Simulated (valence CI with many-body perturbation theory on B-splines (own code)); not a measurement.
E1 line list for Fr VI

Method: configuration interaction combined with many-body perturbation theory (CI+MBPT): four valence electrons over a frozen Dirac-Fock core [Xe] 4f14 5d10, a basis of 11 s, 11 p, 10 d, 8 f, 5 g, 2 h functions for each j, with the one-electron correlation potential Σ1 (screened to all orders), the two-electron term Σ2, the three-electron term Σ3, Breit, model QED; selected single and double excitations, second order for the rest, scaled by the run's own slope (own B-spline code, finite nucleus).

Against measured spectra of neutral and singly charged lanthanides and actinides this method errs by a few hundred cm⁻¹ within a configuration and by up to about 5,000 between configurations. No measured spectrum was set against this ion. As an estimate, levels hold to about 250 cm⁻¹ or 0.2 % of their energy and the worst to 1 %, as in measured heavy ions of charge 2 to 7; those with d or f electrons hold less well. The list stops below the first excitations out of the core.

Lines 301 to 350 of 375 in falling wavelength, among levels below 321620 cm⁻¹, chosen from the strongest by gf and those to the six lowest levels. Wavelengths and rates use the calculated energies, so an error of 400 cm⁻¹ moves a line at 77.02 nm by 0.31 % and its rate by three times that or more. Electric multipoles are in the length gauge, E1 and E2 with the static RPA response of the core. Weak lines are less certain than strong ones. Lines between different terms over intervals too small for the method are left out, as are lines whose strength nearly cancels. The highest levels of a list are the least certain.

Levels are named by their leading jj configuration (3d3/2^4 stands for four electrons in 3d with j = 3/2), which in mixed levels can hold well under half, so a name can repeat and another be missing. Letters in brackets count levels of one name in rising energy.

```tsv
λ vac (nm)	Upper	Lower	A (s⁻¹)	log gf	Branch %
77.02	(6s 6p1/2^2 6p3/2) J=1	(6s^2 6p1/2 6p3/2) J=1	2.05e+08	-1.26	6.2
75.95	(6s 6p1/2 6p3/2^2) J=2 [b]	(6s^2 6p3/2^2) J=2	5.04e+08	-0.66	3.5
74.86	(6s^2 6p1/2 7s) J=1	(6s^2 6p3/2^2) J=2	2.99e+08	-1.12	2.9
72.95	(6s^2 6p1/2 7p3/2) J=1	(6s 6p1/2^2 6p3/2) J=2	2.82e+08	-1.17	8.5
72.43	(6s^2 6p1/2 7p3/2) J=2	(6s 6p1/2^2 6p3/2) J=2	2.52e+07	-2.00	0.8
71.93	(6s 6p1/2^2 6d3/2) J=1	(6s 6p1/2^2 6p3/2) J=1	5.65e+08	-0.88	46.5
71.61	(6s 6p1/2 6p3/2^2) J=1 [b]	(6s^2 6p3/2^2) J=2	1.18e+08	-1.57	0.5
71.03	(6s 6p1/2^2 6d3/2) J=2	(6s 6p1/2^2 6p3/2) J=1	2.70e+06	-2.99	0.2
69.62	(6s 6p1/2 6p3/2^2) J=2 [a]	(6s^2 6p1/2 6p3/2) J=2	2.94e+06	-2.97	15.3
67.81	(6s^2 6p1/2 6d3/2) J=2	(6s^2 6p1/2 6p3/2) J=2	2.66e+08	-1.04	93.7
67.58	(6s^2 6p3/2 6d3/2) J=1	(6s^2 6p3/2^2) J=0	1.17e+07	-2.62	0.0
66.87	(6s 6p1/2 6p3/2^2) J=2 [a]	(6s^2 6p1/2 6p3/2) J=1	1.38e+06	-3.33	7.2
65.21	(6s^2 6p1/2 6d3/2) J=2	(6s^2 6p1/2 6p3/2) J=1	1.57e+07	-2.30	5.5
65.20	(6s 6p1/2 6p3/2^2) J=3	(6s^2 6p1/2 6p3/2) J=2	4.47e+08	-0.70	81.1
64.53	(6s^2 6p3/2 6d5/2) J=2	(6s^2 6p3/2^2) J=2	5.82e+08	-0.74	79.0
63.36	(6s 6p1/2^2 6d3/2) J=1	(6s 6p1/2^2 6p3/2) J=2	1.99e+08	-1.44	16.4
62.66	(6s 6p1/2^2 6d3/2) J=2	(6s 6p1/2^2 6p3/2) J=2	9.00e+08	-0.58	68.5
62.27	(6s^2 6p3/2 6d5/2) J=1	(6s^2 6p3/2^2) J=0	2.33e+09	-0.39	36.6
61.60	(6s^2 6p3/2 6d3/2) J=3	(6s^2 6p3/2^2) J=2	9.66e+08	-0.42	4.2
61.31	(6s^2 6p3/2 6d3/2) J=1	(6s^2 6p3/2^2) J=2	1.91e+08	-1.49	0.7
60.95	(6s^2 6p1/2 6d3/2) J=1	(6s^2 6p1/2 6p3/2) J=2	2.80e+08	-1.33	1.0
59.71	(6s^2 6p1/2 6d5/2) J=2	(6s^2 6p1/2 6p3/2) J=2	6.45e+07	-1.76	0.5
59.66	(6s^2 6p1/2 6d5/2) J=3	(6s^2 6p1/2 6p3/2) J=2	7.65e+09	0.46	98.9
57.85	(6s 6p1/2^2 6p3/2) J=1	(6s^2 6p1/2^2) J=0	2.47e+09	-0.43	74.6
57.68	(6s^2 6p1/2 6d5/2) J=2	(6s^2 6p1/2 6p3/2) J=1	1.19e+10	0.47	99.4
57.31	(6s 6p1/2 6p3/2^2) J=0	(6s^2 6p1/2 6p3/2) J=1	1.11e+09	-1.26	100.0
57.10	(6s 6p1/2 6p3/2^2) J=1 [a]	(6s^2 6p1/2 6p3/2) J=2	2.43e+07	-2.45	0.3
56.91	(6s^2 6p3/2 6d5/2) J=1	(6s^2 6p3/2^2) J=2	1.26e+09	-0.74	19.7
56.39	(6s^2 6p3/2 6d5/2) J=3	(6s^2 6p3/2^2) J=2	2.34e+10	0.89	92.6
56.10	(6s^2 6p3/2 7s) J=1	(6s^2 6p3/2^2) J=0	1.92e+09	-0.57	6.6
55.60	(6s 6p1/2 6p3/2^2) J=2 [b]	(6s^2 6p1/2 6p3/2) J=2	9.94e+09	0.36	68.3
55.24	(6s 6p1/2 6p3/2^2) J=1 [a]	(6s^2 6p1/2 6p3/2) J=1	3.90e+09	-0.27	48.4
55.01	(6s^2 6p1/2 7s) J=1	(6s^2 6p1/2 6p3/2) J=2	7.88e+07	-1.97	0.8
54.80	(6s 6p3/2^3) J=2	(6s^2 6p3/2^2) J=2	1.40e+10	0.50	92.8
54.79	(6s 6p3/2^3) J=1	(6s^2 6p3/2^2) J=0	2.16e+10	0.46	81.2
53.84	(6s 6p1/2 6p3/2^2) J=2 [b]	(6s^2 6p1/2 6p3/2) J=1	4.10e+09	-0.05	28.2
53.29	(6s^2 6p1/2 7s) J=1	(6s^2 6p1/2 6p3/2) J=1	8.20e+09	0.02	80.3
53.24	(6s 6p1/2 6p3/2^2) J=1 [b]	(6s^2 6p1/2 6p3/2) J=2	2.12e+10	0.43	90.3
53.13	(6s^2 6p3/2 7s) J=2	(6s^2 6p3/2^2) J=2	1.32e+10	0.44	72.8
52.69	(6s^2 6p1/2 7s) J=0	(6s^2 6p1/2 6p3/2) J=1	1.28e+10	-0.27	100.0
51.70	(6s^2 6p3/2 7s) J=1	(6s^2 6p3/2^2) J=2	2.48e+10	0.47	85.4
51.62	(6s 6p1/2 6p3/2^2) J=1 [b]	(6s^2 6p1/2 6p3/2) J=1	5.92e+08	-1.15	2.5
50.59	(6s 6p3/2^3) J=1	(6s^2 6p3/2^2) J=2	4.55e+09	-0.28	17.1
49.22	(6s^2 6p3/2 6d5/2) J=2	(6s^2 6p1/2 6p3/2) J=2	1.52e+07	-2.56	2.1
47.84	(6s^2 6p3/2 6d5/2) J=2	(6s^2 6p1/2 6p3/2) J=1	1.39e+08	-1.62	18.9
47.57	(6s^2 6p3/2 6d3/2) J=2	(6s^2 6p1/2 6p3/2) J=2	1.99e+10	0.53	65.6
47.50	(6s^2 6p3/2 6d3/2) J=3	(6s^2 6p1/2 6p3/2) J=2	2.18e+10	0.71	95.8
47.36	(5f5/2 6s 6p1/2^2) J=2	(6s^2 6p3/2^2) J=2	2.21e+04	-5.43	0.0
47.33	(6s^2 6p3/2 6d3/2) J=1	(6s^2 6p1/2 6p3/2) J=2	3.57e+09	-0.44	13.6
46.95	(6s^2 6p1/2 6d3/2) J=1	(6s^2 6p1/2^2) J=0	2.81e+10	0.44	98.9
```

How does gf follow from A for the line at 71.93 nm?

gf = 1.4992 × (2J+1)_upper × A / σ², with σ = 139026 cm⁻¹ and 2J+1 = 3: gf = 0.131.

Timing: the run behind this needed 4.3 min on one thread of Intel Xeon at 2.3 GHz. The host was shared with other jobs, which can slow a run.
